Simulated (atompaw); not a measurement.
# How hard is this No PAW (atompaw) potential?

```
Element                 : nobelium
Generator               : atompaw 4.2.0.5
Type                    : PAW
Functional              : PBEsol
Relativity              : non-relativistic
Frozen core             : [Xe] 4f14 5d10
Valence charge          : 24
Reference configuration : 5f14 6s2 6p6 6d0 7s1.75 7p0.25
Partial waves           : 6s (bound): rc 2.25 bohr; 7s (bound): rc 3.00 bohr; 6p (bound): rc 2.95 bohr; 7p (bound): rc 2.45 bohr; 6d (bound, empty): rc 3.00 bohr; 6d channel at 1.5 Ry: rc 3.00 bohr; 5f (bound): rc 1.50 bohr; 5f channel at 0.75 Ry: rc 1.50 bohr
Local potential         : bessel scheme, radius 2.35 bohr
Core correction         : smooth core density matched at 2.80 bohr
Augmentation charge     : sinc compensation charge, radius 2.85 bohr; PAW radius 3.00 bohr; waves and projectors: custom polynom gramschmidtortho
```

The pseudo-atom Hamiltonian at the reference potential is diagonalised in spherical Bessel functions j_l(qr) that vanish at 20 bohr, with q² up to the cutoff. All-electron valence levels (Ry): 6s -2.9998, 7s -0.2604, 6p -1.7590, 7p -0.1076, 6d -0.1711, 5f -1.1840.

Task: How do the lowest levels (Ry) of each channel move with the cutoff, and are there ghosts?

Result:

```
cutoff (Ry)     s #1     s #2     s #3     p #1     p #2    p #3     d #1     f #1  Σ f·Δε (mRy)
          8  -2.9964  -0.2602  -0.0036  -1.7570  -0.1053  0.0368  -0.1685   0.0813       17733.4
         12  -2.9993  -0.2603  -0.0036  -1.7583  -0.1075  0.0360  -0.1707   0.0813       17718.9
         21  -2.9998  -0.2604  -0.0036  -1.7590  -0.1076  0.0360  -0.1711   0.0811       17711.3
         30  -2.9998  -0.2604  -0.0036  -1.7590  -0.1076  0.0360  -0.1711  -0.6849        6986.4
         45  -2.9998  -0.2604  -0.0036  -1.7590  -0.1076  0.0360  -0.1711  -1.1592         346.2
         55  -2.9998  -0.2604  -0.0036  -1.7590  -0.1076  0.0360  -0.1711  -1.1762         108.2
         70  -2.9998  -0.2604  -0.0036  -1.7590  -0.1076  0.0360  -0.1711  -1.1781          82.2
        100  -2.9998  -0.2604  -0.0036  -1.7590  -0.1076  0.0360  -0.1711  -1.1834           7.7
        120  -2.9998  -0.2604  -0.0036  -1.7590  -0.1076  0.0360  -0.1711  -1.1836           5.3
        180  -2.9998  -0.2604  -0.0036  -1.7590  -0.1076  0.0360  -0.1711  -1.1839           0.8
        230  -2.9998  -0.2604  -0.0036  -1.7590  -0.1076  0.0360  -0.1711  -1.1840           0.1
        400  -2.9998  -0.2604  -0.0036  -1.7590  -0.1076  0.0360  -0.1711  -1.1840           0.0
```

Result: no extra level below or beside the all-electron valence levels (s, p, d, f tested); 10 mRy is reached at 100 Ry and 1 mRy at 180 Ry.

Cost: the atompaw run behind this needed 1.7 s of wall time on one thread (processor not recorded).
